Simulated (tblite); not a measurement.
H6BP, charge -1, doublet, geometry from GFN2-xTB (a state made from the parent by changing its charge; the spin is typed, not shown lowest); GFN1-xTB (tblite 0.6.0).

Here is a job for tblite.
```
$ tblite run mol.xyz --method gfn1 --charge -1 --spin 1 --efield 0,0,0.1 --json tblite.json --no-restart

# file mol.xyz
8

B      0.35909216     1.09257942     0.70970848
H      1.49703076     1.00453310     1.10338850
H      0.22457171     2.01491813    -0.05794338
H     -0.42616556     1.12852138     1.62641707
P     -0.08671258    -0.51571334    -0.30530131
H      0.26564299    -0.11885667    -1.73906866
H     -1.41769812    -0.31239072    -0.67780275
H     -0.63815387    -1.44392229     0.77598649
```

The log (banner, timings and long lists left out):

```
xTB calculator
 | screened Coulomb repulsion
 | Coulomb electrostatics
 |  * isotropic Klopman-Ohno-Mataga-Nishimoto electrostatics
 |  * onsite third-order electrostatics
 | DFT-D3(BJ) dispersion correction
 | Interactions (1)
 | [1] electric field

halogen bonding energy    0.0000000000000E+00 Eh
repulsion energy          5.4652458192740E-02 Eh
dispersion energy        -1.8650034788314E-03 Eh
interaction energy        0.0000000000000E+00 Eh
number of electrons       1.5000000000000E+01 e
integral cutoff           2.3778036236194E+01 bohr

------------------------------------------------------------
  cycle        total energy    energy error   density error
------------------------------------------------------------
      1     -7.298650419965  -7.3514379E+00   3.0143030E-01
      2     -7.318559222084  -1.9908802E-02   1.7344640E-01
      3     -7.277778317240   4.0780905E-02   1.1958362E-01
      4     -7.343664740935  -6.5886424E-02   7.2114481E-03
      5     -7.343810345231  -1.4560430E-04   1.7551307E-03
      6     -7.343831498988  -2.1153757E-05   5.7231483E-04
      7     -7.343833394662  -1.8956737E-06   1.2549917E-04
      8     -7.343833452711  -5.8048958E-08   5.0381676E-05
      9     -7.343833469651  -1.6940794E-08   6.1500083E-06
------------------------------------------------------------

electronic energy        -7.3966209243654E+00 Eh
total energy             -7.3438334696515E+00 Eh

Post processing:
 | Mayer-Wiberg bond orders

[Info] JSON dump of results written to 'tblite.json'
```
